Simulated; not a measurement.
Reactions of BH₇OSi₂ (`B[SiH2][SiH2]O`).

Isolated molecules relaxed with PBE0-D4/def2-TZVP; ΔE leaves out vibrations. CCSD(T)/CBS is the MP2 limit (def2-TZVPP, def2-QZVPP) plus CCSD(T) − MP2 in def2-TZVPP, frozen cores. This one scheme is used for every species. DFT in def2-TZVPP. For Ga, Se outer-core shells are correlated without core-valence functions, which leaves a few kJ/mol of doubt a bond. Scalar relativity is left out up to krypton. One conformer a species, not always the lowest.

| reaction | CCSD(T)/CBS(def2) (kJ/mol) |
| --- | --- |
| `B[SiH2][SiH2]O` + H₂Se → `O[SiH2][SiH2][SeH]` + BH₃ | ? |
| `B[SiH2][SiH2]O` + `O=COC[SiH2]S` → `O=CO[SiH2][SiH2]O` + `BC[SiH2]S` | ? |
| `B[SiH2][SiH2]O` + `F[SiH2][SeH]` → `B[Se][SiH2]F` + `O[SiH2][SiH3]` | -101 |
| `B[SiH2][SiH2]O` + PH₃ → `O[SiH2][SiH2]P` + BH₃ | ? |
| `B[SiH2][SiH2]O` + `C[SiH3]` → `B[SiH2]C[SiH3]` + `O[SiH3]` | 2 |
| `B[SiH2][SiH2]O` + `CO[SiH](O)C=O` → `CO[SiH](O)[SiH2]O` + `B[SiH2]C=O` | 31 |
| `B[SiH2][SiH2]O` + `[SiH3][Al]1[O][SiH2]1` → `B[SiH2][SiH2][SiH3]` + `[OH][Al]1[O][SiH2]1` | -51 |
| `B[SiH2][SiH2]O` + `CCN[SiH2]Cl` → `BN(CC)[SiH2]Cl` + `O[SiH2][SiH3]` | -152 |
| `B[SiH2][SiH2]O` + `O=C[SiH2][SiH2]F` → `O[SiH2][SiH2][SiH2]F` + `B[SiH2]C=O` | 0 |
| `B[SiH2][SiH2]O` + `[NH2][GaH][O][SiH3]` → `[NH2][GaH][O][SiH2]O` + `B[SiH2][SiH3]` | -42 |

Q: Fill in the missing values. (An estimate is asked.)

A: the program gave: `B[SiH2][SiH2]O` + H₂Se → `O[SiH2][SiH2][SeH]` + BH₃: -77.6 kJ/mol; `B[SiH2][SiH2]O` + `O=COC[SiH2]S` → `O=CO[SiH2][SiH2]O` + `BC[SiH2]S`: -229.2 kJ/mol; `B[SiH2][SiH2]O` + PH₃ → `O[SiH2][SiH2]P` + BH₃: -34.1 kJ/mol.

Largest T1 diagnostic: 0.016, for `B[SiH2]C=O`.

Wall-clock times of runs on species here (3 to 15 atoms): PBE0-D4/def2-TZVPP single point (28 runs), 0.45 to 6 s each on 2 to 4 threads, plus one NVIDIA H100 GPU for 4 of the runs; PBE0-D4/def2-TZVP vibrational analysis (16 runs), 3.5 s to 3.8 min each on 2 to 4 threads. They ran on various AMD EPYC, Arm Neoverse and Intel Xeon processors (where recorded). Some hosts and some GPUs were shared, and the program was a development build.
